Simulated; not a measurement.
Reactions of C₂H₅Cl₂Ga (`ClC(Cl)[CH2][GaH2]`).

Isolated molecules relaxed with PBE0-D4/def2-TZVP; ΔE leaves out vibrations. CBS: MP2 limit from def2 TZ/QZ plus the TZ coupled-cluster correction, frozen cores. This one scheme is used for every species, atoms too. For atomizations the MP2-based limit and the directly extrapolated one differ by several kJ/mol either way, and by 10 to 25 for some Ge, Se and Sn compounds, so smaller differences from it don't rank the levels. Open shells (•) are unrestricted, without spin–orbit coupling. Spin–orbit coupling would lower the free atoms: a little for C, Cl; clearly for Ga. Bonds to Br, Ga are less sure, by a few kJ/mol each and by 10 to 20 or more in all where they break to atoms, as the def2 sets lack core-valence functions. Scalar relativity is left out up to krypton. One conformer a species, not always the lowest. Close contacts that the SMILES don't draw, and that count in the energies: Ga···Cl 2.80 Å in `ClC(Cl)[CH2][GaH2]`; Ga···O 2.20 Å in `O[Si](O)(O)[O][GaH2]`.

| reaction | HF/CBS(def2) (kcal/mol) |
| --- | --- |
| `ClC(Cl)[CH2][GaH2]` + H₂O → `O[CH2][GaH2]` + `ClCCl` | 15.0 |
| `ClC(Cl)[CH2][GaH2]` + `O[SiH3]` → `[SiH3][O][GaH2]` + `CC(Cl)Cl` | -30.7 |
| `ClC(Cl)[CH2][GaH2]` + `BN[SiH3]` → `B[NH][GaH2]` + `[SiH3]CC(Cl)Cl` | -2.2 |
| `ClC(Cl)[CH2][GaH2]` → 2 C• + 2 Cl• + Ga• + 5 H• | 540.4 |
| `ClC(Cl)[CH2][GaH2]` + `CN1BC1` → `[GaH2][N]1BC1` + `CCC(Cl)Cl` | -27.0 |
| `ClC(Cl)[CH2][GaH2]` + `O[Si](O)(O)O` → `O[Si](O)(O)[O][GaH2]` + `CC(Cl)Cl` | -28.9 |
| `ClC(Cl)[CH2][GaH2]` + `C[SiH2]S[SiH3]` → `C[SiH2][S][GaH2]` + `[SiH3]CC(Cl)Cl` | -13.9 |
| `ClC(Cl)[CH2][GaH2]` + `BC([SiH3])[SiH2]F` → `B[CH]([GaH2])[SiH2]F` + `[SiH3]CC(Cl)Cl` | -4.9 |
| `ClC(Cl)[CH2][GaH2]` + HBr → `ClC(Cl)Br` + `[CH3][GaH2]` | 11.7 |
| `ClC(Cl)[CH2][GaH2]` + CH₃NH₂ → `C[NH][GaH2]` + `CC(Cl)Cl` | -19.2 |

Task: Give the CCSD(T)/CBS values in the same order. (An estimate is asked.)

Result: The calculation gave: 25.2, -21.8, -0.4, 754.8, -21.8, -24.5, -10.6, -3.3, 13.4, -15.5 kcal/mol.

Largest T1 diagnostic: 0.015, for `C[NH][GaH2]`.

Wall-clock times of runs on species here (2 to 13 atoms): PBE0-D4/def2-TZVP relaxation (24 runs), 0.8 to 92 s each on 2 to 4 threads, plus one NVIDIA H100 GPU for 2 of the runs; PBE0-D4/def2-TZVP vibrational analysis (22 runs), 0.8 s to 4.3 min each on 2 to 4 threads, plus one NVIDIA H100 GPU for 2 of the runs. They ran on various AMD EPYC, Arm Neoverse and Intel Xeon processors (where recorded). Some hosts and some GPUs were shared, and the program was a development build.
